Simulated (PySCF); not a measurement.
Ge(F)3(SiMe3), C3H9F3GeSi, SMILES C[Si](C)(C)[Ge]([F])([F])[F] (GFN2-xTB optimised geometry):

```
17

C     -2.039    -0.968    -0.769
Si    -0.406    -0.569    -1.649
C      0.749    -2.055    -1.900
C     -0.572     0.574    -3.157
Ge     0.809     0.830     0.000
F      2.604     0.830     0.000
F      0.557     0.540     1.753
F      0.557     2.607     0.000
H     -1.853    -1.451     0.188
H     -2.669    -1.629    -1.358
H     -2.604    -0.060    -0.569
H      0.876    -2.607    -0.972
H      1.735    -1.727    -2.220
H      0.368    -2.745    -2.648
H     -1.137     0.109    -3.960
H     -1.076     1.498    -2.886
H      0.406     0.841    -3.550
```

Computed with CAM-B3LYP/def2-SVP (PySCF 2.14.0).

What are the frontier orbital energies and the dipole moment?

HOMO-2 -11.21 eV, HOMO-1 -11.21 eV, HOMO -10.13 eV, LUMO 0.49 eV, LUMO+1 0.80 eV; dipole moment 7.63 D.

On the same geometry PBE/def2-SVP in PySCF gives HOMO-2 -8.08 eV, HOMO-1 -7.89 eV, HOMO -7.39 eV, LUMO -1.46 eV, LUMO+1 -1.01 eV; dipole moment 7.15 D.

Meta-Löwdin charges at CAM-B3LYP/def2-SVP: C1 -0.53, Si2 0.76, C3 -0.53, C4 -0.53, Ge5 1.14, F6 -0.47, F7 -0.47, F8 -0.47, H9 0.13, H10 0.12, H11 0.12, H12 0.12, H13 0.13, H14 0.12, H15 0.12, H16 0.13, H17 0.12.
